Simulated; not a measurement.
Species: Fr63+. Configuration: [Ar] 3d6 (the NIST ground configuration).

Calculated with a radial shooting solver on a logarithmic mesh with Libxc functionals: Dirac Kohn-Sham, relativistic LDA (MacDonald-Vosko exchange, VWN5 correlation), spin-unpolarised, spherical densities, finite nucleus; open shells fill j = l - 1/2 first; Fermi nuclear charge, rms radius 5.6951 fm.

Energy parts (hartree):
| part | energy |
|---|---|
| total | -20354.0291 |
| kinetic | 24720.7924 |
| electron-nucleus | -47596.2726 |
| Hartree | 2723.3435 |
| exchange-correlation | -201.8924 |

Orbitals (lengths in bohr, moments of r in powers of bohr; <r^-3> diverges for s and p1/2):
orbital,occ.,eigenvalue (hartree),<r>,<r^-3>
1s1/2,2,-3850.023,0.01488,-
2s1/2,2,-833.4089,0.06149,-
2p1/2,2,-810.0656,0.05011,-
2p3/2,4,-703.7841,0.05947,28890
3s1/2,2,-311.0709,0.1546,-
3p1/2,2,-301.2747,0.1449,-
3p3/2,4,-274.8074,0.1600,7746
3d3/2,4,-260.1955,0.1372,1390
3d5/2,2,-254.4279,0.1417,1107
4s1/2,0,-159.2443,0.2980,-
4p1/2,0,-154.9742,0.2910,-
4p3/2,0,-145.1347,0.3116,2981

The highest occupied level is 3d5/2 at -6923.3 eV. The density falls to 0.001 e/bohr^3 at r = 0.52 bohr. Summed over all electrons, <r^2> = 0.3898 bohr^2, which gives a Langevin (diamagnetic) susceptibility term of -0.309 x 10^-6 cm^3/mol. The electron density at the nucleus is 3.99e+06 e/bohr^3.

The calculation behind this took 0.07 s (wall time) on one thread (processor not recorded).
